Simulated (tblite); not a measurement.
C₈H₁₁FNP.
Numbering: `[CH3:1][C:2]([CH3:3])([CH3:4])[c:5]1[cH:6][c:7]([F:8])[p:9][cH:10][n:11]1` (hydrogens: H12, H13, H14 on C1; H15, H16, H17 on C3; H18, H19, H20 on C4; H21 on C6; H22 on C10)

Computed with GFN2-xTB (tblite), gas phase: L-BFGS steps from a force-field or distance-geometry start until the largest atomic force falls under 0.01 eV/Å.

Step 10: E = -895.1334 eV
```
atom  x, y, z in Å  |  force x, y, z in eV/Å
C1     -1.4509   -1.4952    0.2940    0.031   0.025  -0.010
C2     -0.8934   -0.1141   -0.0548    0.058   0.016  -0.005
C3     -1.5132    0.9206    0.8969    0.027  -0.036  -0.038
C4     -1.2771    0.2201   -1.5055    0.023  -0.009   0.068
C5      0.6192   -0.0866    0.0870    0.013   0.037  -0.025
C6      1.3256    1.0880   -0.1867   -0.023   0.019  -0.003
C7      2.6940    1.1625   -0.0743   -0.059   0.040  -0.016
F8      3.2681    2.3543   -0.3647   -0.005  -0.020   0.003
P9      3.7736   -0.1195    0.4055   -0.004   0.024  -0.005
C10     2.5134   -1.3061    0.6294   -0.035  -0.034   0.004
N11     1.2195   -1.2026    0.4710   -0.041   0.007   0.003
H12    -1.0370   -2.2541   -0.3630    0.026   0.002   0.004
H13    -1.2081   -1.7607    1.3184    0.027   0.003  -0.001
H14    -2.5323   -1.4824    0.1802   -0.003  -0.050   0.015
H15    -1.2111    1.9334    0.6424    0.004  -0.014   0.007
H16    -1.2152    0.7178    1.9238   -0.006   0.003  -0.023
H17    -2.5971    0.8606    0.8324    0.000   0.035   0.026
H18    -0.8117   -0.4860   -2.1916   -0.026   0.036   0.026
H19    -2.3579    0.1499   -1.6134    0.046   0.020  -0.044
H20    -0.9686    1.2267   -1.7807   -0.012  -0.051   0.005
H21     0.8015    1.9805   -0.4977    0.012  -0.022   0.007
H22     2.8485   -2.2878    0.9506   -0.053  -0.034   0.002
```

Step 11: E = -895.1345 eV
```
atom  x, y, z in Å  |  force x, y, z in eV/Å
C1     -1.4491   -1.4951    0.2942    0.029   0.018  -0.006
C2     -0.8934   -0.1139   -0.0548    0.037   0.012  -0.010
C3     -1.5128    0.9198    0.8963    0.023  -0.017  -0.027
C4     -1.2770    0.2199   -1.5045    0.025  -0.006   0.049
C5      0.6185   -0.0843    0.0861   -0.003   0.003  -0.012
C6      1.3235    1.0906   -0.1873   -0.021   0.005  -0.004
C7      2.6911    1.1638   -0.0749   -0.025   0.007  -0.001
F8      3.2683    2.3534   -0.3645    0.001  -0.001  -0.002
P9      3.7683   -0.1209    0.4054    0.035   0.040  -0.006
C10     2.5100   -1.3083    0.6298   -0.042  -0.001  -0.007
N11     1.2167   -1.2009    0.4705   -0.039  -0.019   0.008
H12    -1.0329   -2.2523   -0.3630    0.019  -0.008   0.003
H13    -1.2041   -1.7593    1.3184    0.021  -0.004   0.001
H14    -2.5309   -1.4846    0.1811    0.010  -0.049   0.015
H15    -1.2077    1.9315    0.6405   -0.009  -0.008   0.016
H16    -1.2129    0.7161    1.9223   -0.016   0.009  -0.017
H17    -2.5973    0.8614    0.8321    0.016   0.037   0.030
H18    -0.8096   -0.4865   -2.1892   -0.039   0.039   0.019
H19    -2.3582    0.1506   -1.6136    0.063   0.021  -0.045
H20    -0.9657    1.2262   -1.7778   -0.024  -0.049  -0.007
H21     0.7994    1.9818   -0.4985   -0.002   0.006  -0.001
H22     2.8453   -2.2898    0.9506   -0.061  -0.037   0.003
```

Step 12: E = -895.1354 eV
```
atom  x, y, z in Å  |  force x, y, z in eV/Å
C1     -1.4471   -1.4948    0.2942    0.021  -0.001   0.002
C2     -0.8928   -0.1137   -0.0549    0.001   0.000  -0.005
C3     -1.5122    0.9189    0.8953    0.011   0.008  -0.004
C4     -1.2765    0.2197   -1.5029    0.020  -0.001   0.013
C5      0.6179   -0.0824    0.0853   -0.015  -0.023   0.002
C6      1.3214    1.0929   -0.1878   -0.009  -0.010  -0.003
C7      2.6885    1.1649   -0.0754    0.007  -0.017   0.010
F8      3.2684    2.3526   -0.3645    0.003   0.016  -0.006
P9      3.7643   -0.1213    0.4052    0.041   0.028  -0.003
C10     2.5067   -1.3101    0.6301   -0.029   0.025  -0.012
N11     1.2137   -1.1997    0.4702   -0.020  -0.032   0.010
H12    -1.0291   -2.2510   -0.3630    0.015  -0.013   0.002
H13    -1.2004   -1.7582    1.3182    0.017  -0.007   0.001
H14    -2.5294   -1.4873    0.1822    0.026  -0.042   0.014
H15    -1.2051    1.9298    0.6392   -0.014   0.004   0.019
H16    -1.2112    0.7149    1.9207   -0.019   0.011  -0.004
H17    -2.5970    0.8627    0.8325    0.025   0.033   0.026
H18    -0.8086   -0.4862   -2.1868   -0.033   0.023   0.002
H19    -2.3573    0.1517   -1.6146    0.055   0.018  -0.037
H20    -0.9637    1.2250   -1.7755   -0.021  -0.024  -0.017
H21     0.7977    1.9831   -0.4992   -0.017   0.030  -0.008
H22     2.8414   -2.2921    0.9506   -0.065  -0.025   0.000
```

Task: Estimate the geometry and energy of step 13. (The exact step hangs on the optimiser's Hessian estimate; all steps are aligned on step 12, rigid shifts and turns removed.)

Result: E = -895.1360 eV, largest force 0.062 eV/Å
```
atom  x, y, z in Å  |  force x, y, z in eV/Å
C1     -1.4453   -1.4947    0.2943    0.013  -0.020   0.008
C2     -0.8924   -0.1135   -0.0549   -0.026  -0.008   0.003
C3     -1.5115    0.9185    0.8946    0.000   0.024   0.015
C4     -1.2757    0.2195   -1.5015    0.010   0.004  -0.018
C5      0.6174   -0.0814    0.0847   -0.017  -0.031   0.012
C6      1.3199    1.0942   -0.1882    0.000  -0.014  -0.004
C7      2.6868    1.1655   -0.0756    0.023  -0.024   0.012
F8      3.2685    2.3524   -0.3645    0.000   0.019  -0.006
P9      3.7622   -0.1212    0.4050    0.024   0.004   0.002
C10     2.5041   -1.3111    0.6301   -0.007   0.031  -0.011
N11     1.2114   -1.1994    0.4702   -0.001  -0.023   0.005
H12    -1.0263   -2.2503   -0.3629    0.014  -0.015   0.002
H13    -1.1976   -1.7576    1.3182    0.017  -0.009   0.003
H14    -2.5279   -1.4901    0.1832    0.032  -0.034   0.011
H15    -1.2036    1.9288    0.6388   -0.011   0.017   0.016
H16    -1.2106    0.7143    1.9196   -0.014   0.009   0.010
H17    -2.5964    0.8643    0.8333    0.021   0.025   0.018
H18    -0.8085   -0.4855   -2.1853   -0.015   0.000  -0.017
H19    -2.3556    0.1527   -1.6161    0.028   0.012  -0.026
H20    -0.9628    1.2237   -1.7744   -0.009   0.008  -0.023
H21     0.7962    1.9844   -0.4998   -0.018   0.029  -0.008
H22     2.8374   -2.2942    0.9506   -0.062  -0.005  -0.005
```

The energy changes by -0.0006 eV. The first-order estimate −F·Δx gives -0.0009 eV and the mean of the old and new forces, exact on a quadratic surface, -0.0006 eV. The step makes an angle of 60° with the force vector and moves no atom by more than 0.005 Å.
